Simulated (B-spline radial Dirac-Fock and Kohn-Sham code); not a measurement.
## Form factor and incoherent scattering function of Fr⁶¹⁺

System: Fr⁶¹⁺, [Ar] 3d8.

Calculated with a radial finite-basis atomic code, using configuration-average Dirac-Fock orbitals. f₀ is the Fourier transform of the spherical electron density, S the Waller-Hartree incoherent function, and s = sin θ/λ.

```tsv
s (Å⁻¹)	f₀	S
0	26.000	0.000
0.08	25.979	0.018
0.1	25.967	0.028
0.12	25.953	0.041
0.15	25.926	0.064
0.18	25.894	0.092
0.23	25.828	0.150
0.28	25.745	0.221
0.34	25.625	0.325
0.42	25.431	0.492
0.52	25.135	0.747
0.64	24.705	1.114
0.79	24.062	1.659
0.98	23.100	2.464
1.21	21.759	3.568
1.49	19.947	5.027
1.83	17.634	6.848
2.26	14.784	9.054
2.79	11.726	11.452
3.44	8.936	13.848
4.24	6.836	16.117
5.23	5.498	18.215
6.45	4.556	20.109
```

f₀ starts at the number of electrons, 26, and has fallen to half at s ≈ 2.57 Å⁻¹. The sum of ⟨r²⟩ over the electrons is 0.4443 bohr².
